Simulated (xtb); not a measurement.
xtb was given this input:
```
$ xtb mol.xyz --gfn 2 --uhf 1 --etemp 10000 --json

# file mol.xyz
11

C      1.33343130    -1.05181077     0.06783991
C      0.02610474    -0.35944065     0.20859558
C     -1.23720516    -1.13468848     0.08929924
S      0.01194070     1.34082542    -0.16796223
H      1.46068380    -1.49000073    -0.92928836
H      1.40513931    -1.86598336     0.79053741
H      2.15343639    -0.35722298     0.23728319
H     -2.07728088    -0.59270601     0.52510079
H     -1.48977413    -1.34989668    -0.95639772
H     -1.13132823    -2.08851022     0.60459467
H     -1.24591292     1.56675262     0.22115735
```

Give the partial charges in atom order at the level GFN2-xTB in xtb.

C1 -0.09, C2 -0.01, C3 -0.09, S4 -0.24, H5 0.05, H6 0.05, H7 0.06, H8 0.04, H9 0.05, H10 0.05, H11 0.15

What is the computed total energy (a free energy at this electronic temperature) (GFN2-xTB)?

-13.1965 Eh

Estimate the dipole moment that GFN2-xTB returns for this input.

2.35 D
